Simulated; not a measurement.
Question: Charge is removed step by step from the 6s down level of Lr+, starting from [Xe] 4f14 5d10 5f14 6s(up 1, down 1) 6p6 7s2. Level of theory: scalar-relativistic Kohn-Sham, LDA (Slater exchange, Perdew-Wang correlation), spin-polarised, spherical densities, finite nucleus; Fermi nuclear charge, rms radius 5.95 fm (estimated from 0.836 A^(1/3) + 0.57 fm) (a radial shooting solver on a logarithmic mesh with Libxc functionals). At the starting occupation the eigenvalue is -79.029 eV. Estimate the energy to remove one whole electron from this level, the eigenvalue at the end, and how far E(n) bends from a straight line.

Answer: Delta-SCF 85.874 eV; final eigenvalue -93.119 eV; the deviation from the straight line is -1.762 eV at 0.5 electron removed, the largest on the grid computed. Slater's transition state (half an electron removed) gives 85.936 eV. Integrating minus the eigenvalue over the occupation (Janak's theorem) gives 85.982 eV. In this scalar-relativistic scheme the density is built from large components alone, so the theorem holds only approximately. The mean slope of the eigenvalue, de/dn, is 14.1 eV per electron.

Cost: 11 timed runs behind this took 0.44 to 0.61 s of wall time each (median 0.51 s), on one thread (processor not recorded).
